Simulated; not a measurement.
Reactions of `[OH][In]([F])[Br]`.

Gas-phase electronic energies from the program, PBE0-D4/def2-TZVP geometries. CCSD(T)/CBS is the MP2 limit (def2-TZVPP, def2-QZVPP) plus CCSD(T) − MP2 in def2-TZVPP, frozen cores. This one scheme is used for every species, atoms too. DFT in def2-TZVPP. B3LYP here is the variant with VWN-RPA as its local correlation; programs differ in this. No spin–orbit coupling; open shells (•) take unrestricted orbitals. Spin–orbit coupling would lower the free atoms: a little for F, O; clearly for Br; strongly for In. def2 core potentials past Kr. For Br, In outer-core shells are correlated without core-valence functions, so the limit isn't a true one: a few kJ/mol of doubt a bond, and 10 to 20 or more in all where bonds break to atoms. Scalar relativity is left out up to krypton. One conformer a species, not always the lowest.

```json
{"reaction": "`[OH][In]([F])[Br]` + H₂ → `[OH][InH][F]` + HBr", "CCSD/CBS(def2) (kJ/mol)": "99", "MP2/CBS(def2) (kJ/mol)": "111", "PBE-D4 (kJ/mol)": "96", "B3LYP-D4 (kJ/mol)": "97"}
{"reaction": "`[OH][In]([F])[Br]` + H₂O → `[OH][In]([OH])[Br]` + H–F", "CCSD/CBS(def2) (kJ/mol)": "24", "MP2/CBS(def2) (kJ/mol)": "19", "PBE-D4 (kJ/mol)": "27", "B3LYP-D4 (kJ/mol)": "28"}
{"reaction": "`[OH][In]([F])[Br]` + H₂S → `[F][In]([SH])[Br]` + H₂O", "CCSD/CBS(def2) (kJ/mol)": "-71", "MP2/CBS(def2) (kJ/mol)": "-74", "PBE-D4 (kJ/mol)": "-71", "B3LYP-D4 (kJ/mol)": "-70"}
{"reaction": "`[OH][In]([F])[Br]` + H–F → `[F][In]([F])[Br]` + H₂O", "CCSD/CBS(def2) (kJ/mol)": "-21", "MP2/CBS(def2) (kJ/mol)": "-16", "PBE-D4 (kJ/mol)": "-23", "B3LYP-D4 (kJ/mol)": "-25"}
{"reaction": "`[OH][In]([F])[Br]` + CH₄ → `[CH3][In]([OH])[Br]` + H–F", "CCSD/CBS(def2) (kJ/mol)": "50", "MP2/CBS(def2) (kJ/mol)": "43", "PBE-D4 (kJ/mol)": "54", "B3LYP-D4 (kJ/mol)": "59"}
{"reaction": "`[OH][In]([F])[Br]` → Br• + F• + H• + In• + O•", "CCSD/CBS(def2) (kJ/mol)": "1463", "MP2/CBS(def2) (kJ/mol)": "1573", "PBE-D4 (kJ/mol)": "1506", "B3LYP-D4 (kJ/mol)": "1432"}
{"reaction": "`[OH][In]([F])[Br]` → Br• + `[OH][In][F]`•", "CCSD/CBS(def2) (kJ/mol)": "339", "MP2/CBS(def2) (kJ/mol)": "364", "PBE-D4 (kJ/mol)": "317", "B3LYP-D4 (kJ/mol)": "304"}
{"reaction": "`[OH][In]([F])[Br]` + HBr → `[F][In]([Br])[Br]` + H₂O", "CCSD/CBS(def2) (kJ/mol)": "-110", "MP2/CBS(def2) (kJ/mol)": "-110", "PBE-D4 (kJ/mol)": "-100", "B3LYP-D4 (kJ/mol)": "-105"}
{"reaction": "`[OH][In]([F])[Br]` + NH₃ → `[NH2][In]([F])[Br]` + H₂O", "CCSD/CBS(def2) (kJ/mol)": "6", "MP2/CBS(def2) (kJ/mol)": "5", "PBE-D4 (kJ/mol)": "12", "B3LYP-D4 (kJ/mol)": "11"}
{"reaction": "`[OH][In]([F])[Br]` + CH₄ → `[CH3][In]([OH])[F]` + HBr", "CCSD/CBS(def2) (kJ/mol)": "136", "MP2/CBS(def2) (kJ/mol)": "135", "PBE-D4 (kJ/mol)": "131", "B3LYP-D4 (kJ/mol)": "137"}
```

Task: Give the CCSD(T)/CBS values in the same order. (An estimate is asked.)

Result: Computed: 102, 22, -71, -20, 49, 1503, 347, -107, 7, 134 kJ/mol.

Largest T1 diagnostic: 0.021, for `[OH][In][F]`•.

Wall times of runs on species here (2 to 8 atoms): PBE-D4/def2-TZVPP single point (17 runs), 0.1 to 3.1 s each on 2 to 4 threads; PBE0-D4/def2-TZVPP single point (17 runs), 0.05 to 4.3 s each on 2 to 4 threads; CCSD(T)/def2-TZVPP single point (17 runs), 0.1 s to 2.5 min each on 2 to 4 threads, plus one NVIDIA H100 GPU for 4 of the runs; CCSD(T)/def2-QZVPP single point (10 runs), 0.15 to 20 s each on 2 threads, plus one NVIDIA H100 GPU for 3 of the runs; PBE0-D4/def2-TZVP relaxation (17 runs), 0.15 to 28 s each on 2 to 4 threads, plus one NVIDIA H100 GPU for 2 of the runs; PBE0-D4/def2-TZVP vibrational analysis (15 runs), 0.15 s to 2.3 min each on 2 to 4 threads, plus one NVIDIA H100 GPU for one of the runs. They ran on AMD EPYC 7R13 or Arm Neoverse V1 (where recorded). Some hosts and some GPUs were shared, so the times are rough. The program was a development build.
